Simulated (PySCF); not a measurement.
Species: Sn(vinyl)(SiH3)3, C2H12Si3Sn.
Bonds: Sn1–C2, Sn1–Si7, Sn1–Si11, Sn1–Si15, C2–C3. Hydrogens: H4 on C2; H5, H6 on C3; H8, H9, H10 on Si7; H12, H13, H14 on Si11; H16, H17, H18 on Si15.

Computed by this run: PySCF 2.14.0, PBE0-D3(BJ)/def2-SVP geometry optimisation, gas phase, def2 core potentials past Kr; density fitting, grid level 1; the optimiser is geomeTRIC in internal coordinates, started from a GFN2-xTB structure with every atom displaced at random (about 0.03 Å).

The end geometry, which sets the zero of energy:
```
atom  x, y, z in Å
Sn1    -0.1200    0.2056   -0.1066
C2     -0.0274   -0.1214    2.0175
C3      0.6250   -1.1469    2.5702
H4     -0.5460    0.5917    2.6703
H5      1.1638   -1.8939    1.9752
H6      0.6546   -1.2927    3.6571
Si7     2.2810    0.3061   -1.0135
H8      3.0486   -0.8859   -0.5348
H9      2.9804    1.5426   -0.5460
H10     2.2759    0.2963   -2.5094
Si11   -1.4026    2.3740   -0.5964
H12    -2.8009    2.2829   -0.0725
H13    -1.4629    2.6079   -2.0723
H14    -0.7311    3.5472    0.0441
Si15   -1.3198   -1.7923   -1.1874
H16    -0.6695   -3.0691   -0.7561
H17    -1.2463   -1.7037   -2.6790
H18    -2.7592   -1.8316   -0.7824
```

Problem. These geometries come from the run, each turned onto the end geometry. Order them by energy, lowest first.
A.
```
atom  x, y, z in Å
Sn1    -0.1083    0.2011   -0.1594
C2     -0.0304   -0.0686    1.9763
C3      0.5547   -1.1189    2.5560
H4     -0.5063    0.6926    2.6053
H5      1.0429   -1.9214    1.9904
H6      0.5763   -1.2256    3.6475
Si7     2.3133    0.3275   -1.0124
H8      2.9444   -1.0280   -0.9742
H9      3.1062    1.2434   -0.1343
H10     2.3816    0.8417   -2.4140
Si11   -1.3964    2.3643   -0.6632
H12    -2.7690    2.2732   -0.0794
H13    -1.5100    2.6003   -2.1345
H14    -0.6944    3.5294   -0.0414
Si15   -1.3056   -1.8543   -1.1325
H16    -0.5282   -3.0944   -0.8255
H17    -1.4668   -1.7621   -2.6165
H18    -2.6601   -1.9835   -0.5105
```
B.
```
atom  x, y, z in Å
Sn1    -0.1491    0.1918   -0.1047
C2     -0.0172   -0.0928    2.0247
C3      0.6092   -1.1270    2.5919
H4     -0.4718    0.6685    2.6717
H5      1.0937   -1.9181    2.0077
H6      0.6713   -1.2306    3.6819
Si7     2.2556    0.3037   -1.0024
H8      2.9481   -0.9966   -0.7404
H9      3.0239    1.4004   -0.3385
H10     2.2505    0.5406   -2.4796
Si11   -1.4031    2.3770   -0.6155
H12    -2.8048    2.3261   -0.0958
H13    -1.4555    2.5764   -2.0974
H14    -0.7067    3.5514   -0.0055
Si15   -1.3132   -1.8275   -1.1832
H16    -0.5653   -3.0749   -0.8301
H17    -1.2907   -1.6815   -2.6720
H18    -2.7315   -1.9701   -0.7348
```
C.
```
atom  x, y, z in Å
Sn1    -0.0863    0.1855   -0.2376
C2     -0.0486   -0.0406    1.9043
C3      0.5296   -1.0671    2.5340
H4     -0.5310    0.7443    2.5035
H5      1.0444   -1.8704    1.9941
H6      0.5251   -1.1516    3.6273
Si7     2.3575    0.3004   -1.0179
H8      2.9546   -1.0715   -1.0028
H9      3.1357    1.1718   -0.0863
H10     2.4688    0.8497   -2.4052
Si11   -1.4058    2.3627   -0.6213
H12    -2.7581    2.2288    0.0084
H13    -1.5848    2.6788   -2.0714
H14    -0.6940    3.5067    0.0297
Si15   -1.3095   -1.8840   -1.1413
H16    -0.5009   -3.1069   -0.8368
H17    -1.5088   -1.8081   -2.6216
H18    -2.6442   -2.0116   -0.4816
```
D.
```
atom  x, y, z in Å
Sn1    -0.0579    0.1361   -0.3054
C2     -0.0870   -0.0418    1.8477
C3      0.4982   -0.9977    2.4777
H4     -0.5063    0.7118    2.4362
H5      1.1081   -1.7765    1.9565
H6      0.5409   -1.0513    3.5755
Si7     2.3752    0.2293   -0.9966
H8      2.9233   -1.1058   -1.0118
H9      3.1548    1.0491   -0.0318
H10     2.4916    0.7584   -2.3163
Si11   -1.4454    2.3889   -0.5567
H12    -2.7300    2.2955    0.0303
H13    -1.6686    2.7637   -2.0164
H14    -0.7759    3.5144    0.0872
Si15   -1.3037   -1.9368   -1.1521
H16    -0.4711   -3.0386   -0.8464
H17    -1.4830   -1.7975   -2.5974
H18    -2.6194   -2.0842   -0.5025
```
E.
```
atom  x, y, z in Å
Sn1    -0.0742    0.1816   -0.2892
C2     -0.0623   -0.0176    1.8697
C3      0.5170   -1.0318    2.5239
H4     -0.5455    0.7739    2.4593
H5      0.9971   -1.9039    2.0603
H6      0.5108   -1.0809    3.6214
Si7     2.3851    0.2948   -1.0353
H8      2.9665   -1.0873   -1.0356
H9      3.1622    1.1415   -0.0790
H10     2.4991    0.8542   -2.4205
Si11   -1.4050    2.3415   -0.5834
H12    -2.7548    2.2042    0.0544
H13    -1.6121    2.6854   -2.0250
H14    -0.6917    3.4868    0.0711
Si15   -1.3163   -1.9000   -1.1538
H16    -0.4659   -3.0935   -0.8452
H17    -1.5222   -1.7958   -2.6334
H18    -2.6443   -2.0362   -0.4821
```

Solution. B (0.003 eV), A (0.009 eV), C (0.022 eV), E (0.057 eV), D (0.543 eV).

In the order of the answer:

| step | E above end (eV) | largest force (eV/Å) | rms force component (eV/Å) | rms distance from end (Å) | rms bond change (Å) | bond most changed (Å) |
| --- | --- | --- | --- | --- | --- | --- |
| 11 | 0.003 | 0.08 | 0.022 | 0.122 | 0.001 | Sn1–Si11 +0.004 |
| 5 | 0.009 | 0.13 | 0.028 | 0.246 | 0.001 | Sn1–C2 +0.003 |
| 3 | 0.022 | 0.15 | 0.031 | 0.284 | 0.002 | Sn1–Si11 +0.008 |
| 1 | 0.057 | 0.41 | 0.115 | 0.309 | 0.006 | Sn1–C2 +0.017 |
| 0 | 0.543 | 4.05 | 0.961 | 0.320 | 0.049 | Sn1–Si11 +0.091 |

What follows is the cost of the whole optimisation. The run took 8.2 min wall on an Arm Neoverse V1 with one thread, shared host, and the process peaked at 0.71 GiB of memory.
